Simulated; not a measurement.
Results of a calculation; reference values are marked as such.
Fractional charge and spin in the 6s shell of berkelium: the spin-up occupation runs from 0 to 1 and the spin-down occupation from 0 to 1; the fullest corner is Bk3+, [Xe] 4f14 5d10 5f(up 4, down 4) 6p6 6s(up 1, down 1). Code: a radial shooting solver on a logarithmic mesh with Libxc functionals. Model: scalar-relativistic Kohn-Sham, r2SCAN, spin-polarised, spherical densities, finite nucleus; meta-GGA in the generalised Kohn-Sham scheme; Fermi nuclear charge, rms radius of each element as measured or else 0.836 A^(1/3) + 0.57 fm. Energy (eV) above the fullest corner. The planes named below are the two flat planes that join the four corners, with an edge along up + down = one added electron.

| down \ up | 0 | 0.25 | 0.5 | 0.75 | 1 |
|---|---|---|---|---|---|
| 0 | 196.021 | 168.219 | 141.316 | 115.310 | 90.197 |
| 0.25 | 168.219 | 141.423 | 115.517 | 90.499 | 66.363 |
| 0.5 | 141.316 | 115.517 | 90.599 | 66.558 | 43.389 |
| 0.75 | 115.310 | 90.499 | 66.558 | 43.483 | 21.270 |
| 1 | 90.197 | 66.363 | 43.389 | 21.270 | 0.000 |

Corners above the fullest one (they belong to Bk4+ and the next ion): (up 1, down 0) 90.197 eV, (up 0, down 1) 90.197 eV, (up 0, down 0) 196.02 eV. With half an added electron in each spin the energy lies 0.402 eV from the planes, and with half an added electron in spin up alone -1.793 eV. The planes are only a guide here: the flat-plane condition holds for ground states with one frontier orbital, while this shell lies below other occupied shells, so the corners above the fullest one are inner-hole states and not the ground states of those ions.

Timing: 15 timed runs behind this took 0.31 to 0.35 s of wall time each (median 0.34 s), on one thread (processor not recorded).
